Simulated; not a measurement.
Relaxation of a periodic cell of 33 atoms, H22SO10 (contents 10 H2O + 1 SH2, density as packed 0.99 g/cm³ with natural masses), to a largest force component of 0.3 eV/Å in at most 15 steps.

Theory: DFT PBE-D3(BJ), scalar-relativistic, plane waves, PAW. Settings: cutoff 420 eV, k mesh 1x1x1, fermi-dirac smearing 0.05 eV, no spin polarisation.

```xyz
33
Lattice="7.1138 0.0000 0.0000 0.0000 7.1138 0.0000 0.0000 0.0000 7.1138" Properties=species:S:1:pos:R:3
O 0.788 3.393 7.156
H 0.655 4.337 6.982
H 1.108 3.042 6.312
O 4.336 3.351 0.350
H 5.209 2.981 0.153
H 3.767 2.572 0.441
O 0.755 0.240 2.380
H -0.151 0.575 2.303
H 0.659 -0.583 2.882
O 6.825 1.645 4.567
H 6.422 2.525 4.602
H 7.253 1.618 3.698
O 3.550 7.091 1.920
H 3.552 7.851 1.318
H 3.547 6.324 1.328
O 2.424 5.510 5.049
H 1.565 5.488 4.603
H 2.198 5.516 5.991
O 6.005 1.012 7.316
H 6.747 1.621 7.184
H 5.740 0.768 6.417
O 4.575 4.675 3.171
H 4.615 5.322 2.452
H 5.409 4.802 3.648
O 3.857 0.605 5.787
H 4.298 1.467 5.821
H 3.841 0.387 4.843
O 2.276 4.580 2.279
H 1.819 4.580 1.425
H 1.647 4.157 2.881
S 2.266 1.799 4.031
H 1.652 2.872 4.547
H 2.230 2.282 2.782
```

Task: Where does it end, and by what steps?

Result: It did not converge within its limit. Limits of this set-up: coarse k mesh. After 14 steps the energy has fallen by 5.897 eV; H14 moved furthest, 1.50 Å.

```csv
step,energy less start (eV),largest force component (eV/Å),accepted
0,0.0000,1.890,yes
1,-1.2395,0.961,yes
2,-1.9782,2.532,yes
3,-2.7781,3.259,yes
4,-3.5809,2.170,yes
5,-4.1267,1.295,yes
6,-4.5009,1.301,yes
7,-4.8197,1.347,yes
8,-5.0340,1.117,yes
9,-5.2250,0.910,yes
10,-5.4244,0.751,yes
11,-5.5478,0.645,yes
12,-5.6563,1.004,yes
13,-5.7612,1.037,yes
14,-5.8969,0.495,yes
```

```xyz
33
Lattice="7.1138 0.0000 0.0000 0.0000 7.1138 0.0000 0.0000 0.0000 7.1138" Properties=species:S:1:pos:R:3
O 0.936 3.505 7.011
H 0.764 4.121 6.255
H 1.837 3.143 6.796
O 3.645 2.615 0.250
H 4.603 2.362 0.294
H 3.395 2.724 1.196
O 0.354 0.322 2.554
H -0.142 0.608 1.749
H 0.824 -0.506 2.273
O 6.277 1.892 4.641
H 5.957 2.710 4.194
H 6.639 1.340 3.917
O 4.257 6.426 2.150
H 4.681 6.871 1.398
H 3.417 6.045 1.803
O 1.491 5.641 5.089
H 1.077 6.350 4.566
H 2.286 6.094 5.466
O 6.172 1.403 7.427
H 6.828 2.113 7.218
H 5.961 1.018 6.550
O 5.694 4.448 3.494
H 5.174 5.092 2.950
H 6.321 5.021 3.963
O 3.708 0.138 5.891
H 3.459 0.940 6.408
H 3.970 0.516 5.025
O 1.785 5.231 1.845
H 1.436 4.624 1.138
H 1.945 4.638 2.604
S 2.844 2.265 3.400
H 2.105 3.139 4.127
H 1.738 1.558 2.976
```

Run time: 34 s on 1 thread of Arm Neoverse V2, with other jobs on the host, peak memory 0.41 GiB.
